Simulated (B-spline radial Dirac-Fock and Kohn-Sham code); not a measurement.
## X-ray scattering factor of Zn²⁺

System: the Zn²⁺ ion, configuration [Ar] 3d9 4p1 (an excited configuration).

Input of the calculation (task.json; shells as n, l, electrons):

```json
{"items": [{
  "Z": 30,
  "q": 2,
  "cfg": [[1, 0, 2], [2, 0, 2], [2, 1, 6], [3, 0, 2], [3, 1, 6], [3, 2, 9], [4, 1, 1]],
  "A": 64,
  "rrms": 3.9283,
  "do": ["scatter"],
  "s": [0.0, 0.05, 0.1, 0.15, 0.2, 0.25, 0.3, 0.35, 0.4, 0.45, 0.5, 0.6, 0.7, 0.8, 0.9, 1.0, 1.1, 1.2, 1.4, 1.6, 1.8, 2.0, 2.5, 3.0, 3.5, 4.0, 5.0, 6.0],
  "pz": [0, 0.1, 0.14, 0.21, 0.3, 0.43, 0.62, 0.9, 1.3, 1.9, 2.7, 3.9, 5.6, 8.0, 12.0, 17.0, 24.0, 35.0, 50.0, 72.0, 100.0],
  "hv_scatter": [1000, 5000, 17479.3, 20000, 30000, 100000, 500000, 1000000]
}]}
```

Run with: `python xray_run.py task.json out`

Calculated with an atomic code on a B-spline grid, using Dirac-Fock densities. f₀ is the Fourier transform of the spherical electron density, S the Waller-Hartree incoherent function, and s = sin θ/λ.

| s (Å⁻¹) | f₀ | S |
| --- | --- | --- |
| 0 | 28.000 | 0.000 |
| 0.05 | 27.633 | 0.491 |
| 0.1 | 26.651 | 1.604 |
| 0.15 | 25.301 | 2.851 |
| 0.2 | 23.782 | 4.113 |
| 0.25 | 22.192 | 5.400 |
| 0.3 | 20.578 | 6.681 |
| 0.35 | 18.976 | 7.917 |
| 0.4 | 17.424 | 9.089 |
| 0.45 | 15.956 | 10.194 |
| 0.5 | 14.600 | 11.234 |
| 0.6 | 12.274 | 13.128 |
| 0.7 | 10.470 | 14.779 |
| 0.8 | 9.125 | 16.199 |
| 0.9 | 8.142 | 17.403 |
| 1 | 7.422 | 18.417 |
| 1.1 | 6.881 | 19.273 |
| 1.2 | 6.455 | 20.004 |
| 1.4 | 5.777 | 21.199 |
| 1.6 | 5.183 | 22.157 |
| 1.8 | 4.613 | 22.957 |
| 2 | 4.067 | 23.631 |
| 2.5 | 2.911 | 24.873 |
| 3 | 2.137 | 25.650 |
| 3.5 | 1.678 | 26.151 |
| 4 | 1.415 | 26.503 |
| 5 | 1.140 | 26.995 |
| 6 | 0.964 | 27.333 |

f₀ starts at the number of electrons, 28, and has fallen to half at s ≈ 0.53 Å⁻¹. The sum of ⟨r²⟩ over the electrons is 20.56 bohr².
